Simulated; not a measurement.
GaH2(CF3) (CH₂F₃Ga). Charge 0, multiplicity 1. Geometry r2SCAN-D4/def2-SVP.

```tsv
atom	x (Å)	y (Å)	z (Å)
Ga1	0.105	0.976	-0.631
H2	1.551	1.435	-0.981
H3	-1.205	1.661	-1.117
C4	-0.080	-0.685	0.493
F5	0.929	-0.870	1.372
F6	-0.074	-1.765	-0.338
F7	-1.227	-0.752	1.203
```

The 6-31G sets use Cartesian d functions. LC-ωPBE has ω = 0.4 bohr⁻¹. B3LYP takes the VWN-RPA correlation.

(1) Estimate the orbital energies around the gap (eV) with LDA (SPW92)/def2-TZVP, PBE-D4/def2-TZVP, B3LYP-D4/6-31G, B3LYP-D4/def2-TZVP, LC-ωPBE/def2-TZVP.

Answers

(1) 
| orbital | LDA (SPW92)/def2-TZVP | PBE-D4/def2-TZVP | B3LYP-D4/6-31G | B3LYP-D4/def2-TZVP | LC-ωPBE/def2-TZVP |
| --- | --- | --- | --- | --- | --- |
| HOMO−9 | -14.52 | -14.23 | -15.66 | -15.95 | -19.30 |
| HOMO−8 | -14.16 | -13.85 | -15.64 | -15.64 | -19.24 |
| HOMO−7 | -11.28 | -10.98 | -12.37 | -12.81 | -16.05 |
| HOMO−6 | -11.28 | -10.98 | -12.37 | -12.81 | -16.05 |
| HOMO−5 | -11.16 | -10.93 | -12.32 | -12.35 | -15.73 |
| HOMO−4 | -10.33 | -10.05 | -11.51 | -11.84 | -15.00 |
| HOMO−3 | -10.29 | -10.01 | -11.48 | -11.82 | -14.98 |
| HOMO−2 | -9.68 | -9.42 | -10.93 | -11.25 | -14.39 |
| HOMO−1 | -8.05 | -7.97 | -9.20 | -9.13 | -12.14 |
| HOMO | -7.43 | -7.23 | -8.43 | -8.51 | -11.44 |
| LUMO | -3.38 | -3.07 | -2.63 | -2.59 | -0.14 |
| LUMO+1 | -0.54 | -0.32 | 0.43 | 0.20 | 2.74 |
| LUMO+2 | 0.27 | 0.46 | 1.26 | 0.88 | 3.13 |
| LUMO+3 | 0.70 | 1.00 | 1.63 | 1.64 | 4.12 |
| LUMO+4 | 1.92 | 2.23 | 1.95 | 2.96 | 5.53 |
| LUMO+5 | 2.41 | 2.60 | 2.75 | 3.15 | 5.76 |

Time and hardware: 5 timed runs behind this (inputs of 7 atoms) took 0.85 to 2.3 s of wall time each (median 1.6 s), on 4 threads of Arm Neoverse V1. For example: B3LYP-D4/6-31G single point, 0.9 s; PBE-D4/def2-TZVP single point, 1.6 s; LC-wPBE/def2-TZVP single point, 2 s; B3LYP-D4/def2-TZVP single point, 2.3 s. Each time covers all that its run computed. The hosts were shared, so the times are rough. The program was a development build.
